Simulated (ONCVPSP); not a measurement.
## polonium (Po): ONCV pseudisation with PBEsol, scalar-relativistic reference atom.

ONCVPSP 4.0.1 was run on this input:

```
# ATOM AND REFERENCE CONFIGURATION
# atsym  z   nc   nv     iexc    psfile
  Po 84.00   12    3  -116133      upf
#
#   n    l    f
    1    0    2.00
    2    0    2.00
    2    1    6.00
    3    0    2.00
    3    1    6.00
    3    2   10.00
    4    0    2.00
    4    1    6.00
    4    2   10.00
    4    3   14.00
    5    0    2.00
    5    1    6.00
    5    2   10.00
    6    0    2.00
    6    1    4.00
#
# PSEUDOPOTENTIAL AND OPTIMIZATION
# lmax
    2
#
#   l,   rc,      ep,       ncon, nbas, qcut
    0    1.55    0.00    4    8    4.90
    1    2.20    0.00    4    7    3.20
    2    1.65    0.00    3    8    9.30
#
# LOCAL POTENTIAL
# lloc, lpopt,  rc(5),   dvloc0
    4    5    1.55    6.00
#
# VANDERBILT-KLEINMAN-BYLANDER PROJECTORs
# l, nproj, debl
    0    2    0.70
    1    1    1.40
    2    2    1.60
#
# MODEL CORE CHARGE
# icmod, fcfact, rcfact
    3    3.00    1.20
#
# LOG DERIVATIVE ANALYSIS
# epsh1, epsh2, depsh
   -3.00    5.00    0.02
#
# OUTPUT GRID
# rlmax, drl
    6.00    0.01
#
# TEST CONFIGURATIONS
# ncnf
    4
# nvcnf
#   n    l    f
    3
    5    2   10.00
    6    0    2.00
    6    1    3.00
#
    3
    5    2   10.00
    6    0    2.00
    6    1    2.00
#
    3
    5    2   10.00
    6    0    2.00
    6    1    1.00
#
    3
    5    2   10.00
    6    0    2.00
    6    1    0.00
#
```

Command:

```bash
oncvpsp.x < Po.dat > Po.out
```

The program printed (shortened: citation, most of the input echo, consistency checks and plot data are left out):

```
ONCVPSP  (Optimized Norm-Conservinng Vanderbilt PSeudopotential)
scalar-relativistic version 4.0.1

#   n    l    f        energy (Ha)
    1    0    2.00    -3.4272040E+03
    2    0    2.00    -6.1855362E+02
    2    1    6.00    -5.2753023E+02
    3    0    2.00    -1.5011611E+02
    3    1    6.00    -1.2421334E+02
    3    2   10.00    -9.8633282E+01
    4    0    2.00    -3.4898463E+01
    4    1    6.00    -2.6415641E+01
    4    2   10.00    -1.6858090E+01
    4    3   14.00    -6.3637455E+00
    5    0    2.00    -6.3177618E+00
    5    1    6.00    -3.9007459E+00
    5    2   10.00    -1.2202384E+00
    6    0    2.00    -6.2372110E-01
    6    1    4.00    -2.0761349E-01

Reference configufation results
  iterations    22
  all-electron total energy (Ha)   -2.21868981D+04

Begin loop to  construct optimized pseudo wave functions
and semi-local pseudopoentials for all angular momenta

   Wellstate for l =  0  n =  7
     eigenvalue =   0.0763
     asymptotic potential =   0.5763
     half-point radius =  8.5596

Calculating optimized projector #   1

 for l=   0

    Fraction of norm inside rc  0.223998
    Optimizing pswf for qcut=   4.91 a_B^-1,  ecut=  12.03 Ha
    Residual kinetic energy error=  5.16D-04 Ha
 ERROR pspot:  first pseudo wave function has node,          program will stop
 ERROR pspot: try changing psp parameters for this l
```

The run stopped because the optimised pseudo-wave of the first projector has a node, so the radial equation cannot be inverted for a potential.

The run took about 0.33 s on one core of a shared server CPU.
